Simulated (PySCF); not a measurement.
H6GaNO, singlet, at a GFN2-xTB geometry (such geometries of metal compounds can be far from the true shape); PySCF with PBE0/6-31G, IEF-PCM(water).

A correct input:

Here is a job for PySCF.
```python
from pyscf import gto, scf, dft, solvent

mol = gto.M(
    atom='''
Ga   -0.345727   -0.137813    0.331759
H     0.133480   -1.078313    1.456274
H    -1.786997   -0.257487   -0.204090
O     0.388596    1.433018    0.258961
H     0.334730    2.257283    0.728752
N     0.825891   -0.798781   -1.350163
H     0.614019   -0.136893   -2.095703
H     0.737725   -1.743587   -1.715265
H     1.794587   -0.641477   -1.075033
''',
    basis='6-31g',
    charge=0,
    spin=0,
    verbose=4,
)

mf = dft.RKS(mol)
mf.xc = 'pbe0'
mf = mf.PCM()
mf.with_solvent.method = 'IEF-PCM'
mf.with_solvent.eps = 78.3553
mf.kernel()
```

It converges to -2057.70791 Eh.

Edit:
```diff
 mf.with_solvent.method = 'IEF-PCM'
-mf.with_solvent.eps = 78.3553
+mf.with_solvent.eps = 1.78
 mf.kernel()
```

**Question.** What happens when this is run?

**Answer.** The optical dielectric constant of water was typed for the static one. The run ends without an error, but with the wrong result: -2057.69352 Eh against -2057.70791 Eh for the correct input (9.03 kcal/mol).

Edit:
```diff
 mf.with_solvent.method = 'IEF-PCM'
-mf.with_solvent.eps = 78.3553
+mf.with_solvent.eps = 'water'
 mf.kernel()
```

**Question.** What happens when this is run?

**Answer.** Eps was given the solvent's name. The program stops before any SCF cycle: `TypeError: unsupported operand type(s) for -: 'str' and 'float'`.
